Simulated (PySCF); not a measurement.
Screening by computed properties: pick the candidate that meets the target.

All species are isolated and taken at one optimised geometry, non-relativistic unless stated; the electronic structure was computed with PySCF and density fitting.

The conformers computed, where there is a choice (atom-mapped SMILES and torsion angles):
- `[CH:1]#[C:2][SiH2:3][Si@H:4]([NH2:5])[CH:6][CH3:7]`: C2–Si3–Si4–N5 -61°, Si3–Si4–C6–C7 -74°, H–N5–Si4–Si3 49°, H–N5–Si4–Si3 -175°
- `[N:1]#[C:2]/[C:3](=[C:4]\[F:5])[O:6][CH:7]=[O:8]`: C2–C3–O6–C7 180°, C3–O6–C7–O8 0°

Problem. Wanted: smallest rotational constant above 0.72 GHz (GFN2-xTB) and isotropic g value above 2.003 (unrestricted B3LYP/pcH-1, mean-field spin–orbit), at GFN2-xTB geometries. Which candidate meets both?
A. `[CH2]c1ccc(Cl)s1` [radical]
B. `[CH]1[Si@H](C[C@H]1F)C#CC` [radical]
C. `C#C[SiH2][Si@H](N)[CH]C` [radical]
D. `N#C/C(=[C]\F)OC=O` [radical]

Solution. A. Computed values:
```
                            species  smallest rotational constant  isotropic g value
[CH]1[Si@H](C[C@H]1F)C#CC [radical]                     0.691 GHz            2.00245
  C#C[SiH2][Si@H](N)[CH]C [radical]                     0.753 GHz            2.00269
         [CH2]c1ccc(Cl)s1 [radical]                     0.983 GHz            2.00425
        N#C/C(=[C]\F)OC=O [radical]                     1.139 GHz            2.00256
```

Run times: 4 timed runs behind this (inputs of 9 to 17 atoms) took 18 to 90 s of wall time each, on one thread of various AMD EPYC, Arm Neoverse and Intel Xeon processors. The hosts were shared with other jobs.
